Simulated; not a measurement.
Start from `B[SiH2]CBr` and change one atom or group to get `B[SiH2][CH2][InH2]`.

PBE0-D4/def2-TZVP geometries, multiplicity 1. Each molecule was computed in one conformer, which needn't be the lowest.

Elements past krypton have def2 core potentials. Scalar relativity is left out up to krypton.

```
                                          property  `B[SiH2]CBr`
                HOMO energy (PBE0/def2-TZVPP) / eV         -7.60
                 LUMO energy (PBE/def2-TZVPP) / eV         -3.64
size of the dipole moment (ωB97M-V/def2-TZVPP) / D          2.04
             LUMO energy (ωB97M-V/def2-TZVPP) / eV         -0.67
    size of the dipole moment (PBE/def2-TZVPP) / D          1.84
                 HOMO energy (PBE/def2-TZVPP) / eV         -6.37
```

Task: What does the change do to each property? (Best estimate.)

Result: Computed: 
```
                                          property  `B[SiH2][CH2][InH2]`  shift
                HOMO energy (PBE0/def2-TZVPP) / eV                 -7.35   0.25
                 LUMO energy (PBE/def2-TZVPP) / eV                 -3.56   0.08
size of the dipole moment (ωB97M-V/def2-TZVPP) / D                  0.71  -1.33
             LUMO energy (ωB97M-V/def2-TZVPP) / eV                 -0.62   0.05
    size of the dipole moment (PBE/def2-TZVPP) / D                  0.76  -1.08
                 HOMO energy (PBE/def2-TZVPP) / eV                 -6.26   0.11
```

With PBE0 the HOMO rises by 0.25 eV and the LUMO rises by 0.07 eV, so the gap narrows by about 0.18 eV. PBE moves the HOMO by 0.11 eV and ωB97M-V by 0.32 eV. Dipoles are sizes alone; their direction can turn.

Spin–orbit coupling is left out; it splits and shifts lone-pair levels of the heavy atoms by tenths of an eV.

Wall-clock times of runs on species here (10 to 12 atoms): PBE0-D4/def2-TZVPP single point (2 runs), 3.1 to 3.2 s each; wB97M-V/def2-TZVPP single point (2 runs), 11 to 12 s each; PBE0-D4/def2-TZVP relaxation (2 runs), 28 to 47 s each. They ran on 4 threads of AMD EPYC 7B13 or Arm Neoverse V2. The hosts were shared, and the program was a development build.
